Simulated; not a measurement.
Isolated molecules relaxed with PBE0-D4/def2-TZVP; ΔE leaves out vibrations. CBS: MP2 limit from def2 TZ/QZ plus the TZ coupled-cluster correction, frozen cores. DFT in def2-TZVPP. B3LYP here is the variant with VWN-RPA as its local correlation; programs differ in this. Each species was taken in one conformer, which may not be the lowest.

Consider the ligand exchange at the Si–C bond: `CC(F)[SiH2][SiH3]` + `O[SiH2]S` → `O[SiH2]S[SiH2][SiH3]` + `CCF`.

Q: Is it downhill or uphill in electronic energy at CCSD(T)/CBS, and by how much? (Best estimate.)

A: Computed: Downhill: ΔE = -85.9 kJ/mol.

Q: What do these levels give: PBE-D4, B3LYP, HF/def2-TZVPP, SCS-MP2/def2-TZVPP, HF/def2-QZVPP, MP2/def2-QZVPP? (Estimate.)

A: Computed: PBE-D4 -83.5, B3LYP -77.6, HF/def2-TZVPP -85.7, SCS-MP2/def2-TZVPP -86.1, HF/def2-QZVPP -86.0, MP2/def2-QZVPP -91.8 kJ/mol.

Largest T1 diagnostic among the species: 0.012.

The D4 term adds −6.1 kJ/mol with B3LYP and −3.4 kJ/mol with PBE0; it sums over pairs of atoms, weighted by their polarisabilities, and B3LYP, whose exchange is more repulsive, gets the larger term. From PBE to PBE0 (25 % exact exchange), in def2-TZVPP and without D4, ΔE moves by −4.6 kJ/mol.

Wall-clock times of runs on species here (7 to 14 atoms): PBE-D4/def2-TZVPP single point (4 runs), 1.6 to 4.2 s each; CCSD(T)/def2-TZVPP single point (4 runs), 9.5 s to 16 min each. They ran on 2 to 4 threads of various AMD EPYC and Arm Neoverse processors (where recorded). Some hosts were shared, and the program was a development build.
